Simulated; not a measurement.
Reactions of `OC(O)(F)CF`.

Gas-phase electronic energies from the program, PBE0-D4/def2-TZVP geometries. CBS: MP2 limit from def2 TZ/QZ plus the TZ coupled-cluster correction, frozen cores. This one scheme is used for every species. Double bonds are as drawn, so ΔE can hold a change between cis and trans. DFT in def2-TZVPP. One conformer a species, not always the lowest. Close contacts that the SMILES don't draw, and that count in the energies: F···B 1.81 Å in `B/C=C(/B)CF`.

```
                                                    reaction  r2SCAN-D4 (kcal/mol)  PBE-D4 (kcal/mol)  MP2/CBS(def2) (kcal/mol)  HF/CBS(def2) (kcal/mol)  CCSD(T)/CBS(def2) (kcal/mol)
                     `OC(O)(F)CF` + CH₄ → `CC(O)(F)CF` + H₂O                   2.6                1.6                      -1.7                      4.1                          -0.8
`OC(O)(F)CF` + `N[SiH3]` → `OC(O)(F)N[SiH3]` + fluoromethane                   1.6                1.4                       1.7                      1.5                           1.9
    `OC(O)(F)CF` + `C#C[SiH2]F` → `C#C[SiH](F)CF` + `OC(O)F`                   2.4                0.7                       2.1                      3.5                           2.4
         `OC(O)(F)CF` + `B/C=C/B` → `B/C=C(/B)CF` + `OC(O)F`                  -4.7               -6.2                      -2.6                      4.8                          -1.7
```

Largest T1 diagnostic: 0.013, for `B/C=C(/B)CF`.

Wall-clock times of runs on species here (3 to 13 atoms): PBE-D4/def2-TZVPP single point (12 runs), 0.25 to 3.6 s each; r2SCAN-D4/def2-TZVPP single point (12 runs), 0.45 to 8 s each; PBE0-D4/def2-TZVP relaxation (12 runs), 0.8 to 61 s each; PBE0-D4/def2-TZVP vibrational analysis (10 runs), 0.8 s to 4.4 min each. They ran on 2 to 4 threads of various AMD EPYC and Arm Neoverse processors (where recorded). Some hosts were shared, and the program was a development build.
